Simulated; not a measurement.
Reactions of ClGeH$_{5}$O$_{2}$Si, SMILES `[OH][Ge]([OH])([SiH3])[Cl]`.

Computed with an electronic-structure code on PBE0-D4/def2-TZVP structures; ΔE is electronic, products minus reactants. CBS: MP2 limit from def2 TZ/QZ plus the TZ coupled-cluster correction, frozen cores. This one scheme is used for every species, atoms too. Open shells (•) are unrestricted, without spin–orbit coupling. Spin–orbit coupling would lower the free atoms: a little for Cl, O, Si; clearly for Ge. For Ge outer-core shells are correlated without core-valence functions, so the limit isn't a true one: a few kJ/mol of doubt a bond, and 10 to 20 or more in all where bonds break to atoms. Scalar relativity is left out up to krypton. One conformer a species, not always the lowest.

Order these by ΔE at CCSD(T)/CBS, lowest first. (Estimate.)
A. `[OH][Ge]([OH])([SiH3])[Cl]` + H₂O → `[OH][Ge]([OH])([OH])[Cl]` + SiH₄
B. `[OH][Ge]([OH])([SiH3])[Cl]` + H–F → `[OH][Ge]([OH])([F])[Cl]` + SiH₄
C. `[OH][Ge]([OH])([SiH3])[Cl]` → Cl• + Ge• + 5 H• + 2 O• + Si•
D. `[OH][Ge]([OH])([SiH3])[Cl]` + H₂O → `[OH][Ge]([OH])([OH])[SiH3]` + HCl
E. `[OH][Ge]([OH])([SiH3])[Cl]` → `[OH][GeH]([OH])[Cl]` + `[SiH2]`
F. `[OH][Ge]([OH])([SiH3])[Cl]` + `OP[SiH3]` → `OP([SiH3])[SiH3]` + `[OH][GeH]([OH])[Cl]`
G. `[OH][Ge]([OH])([SiH3])[Cl]` + CH₄ → `[CH3][Ge]([OH])([OH])[SiH3]` + HCl
H. `[OH][Ge]([OH])([SiH3])[Cl]` → `[OH][Ge][Cl]` + `O[SiH3]`

B (-38.5 kJ/mol), A (-17.3 kJ/mol), F (+2.5 kJ/mol), H (+13.4 kJ/mol), D (+42.3 kJ/mol), G (+97.6 kJ/mol), E (+257.2 kJ/mol), C (+3269.2 kJ/mol).

Largest T1 diagnostic: 0.014, for `[SiH2]`.

Wall-clock times of runs on species here (2 to 13 atoms): PBE0-D4/def2-TZVP vibrational analysis (11 runs), 0.8 s to 3.6 min each on 2 to 4 threads; PBE0-D4/def2-TZVP relaxation (16 runs), 0.65 to 54 s each on 2 to 4 threads, plus one NVIDIA H100 GPU for 4 of the runs. They ran on various AMD EPYC, Arm Neoverse and Intel Xeon processors (where recorded). Some hosts and some GPUs were shared, and the program was a development build.
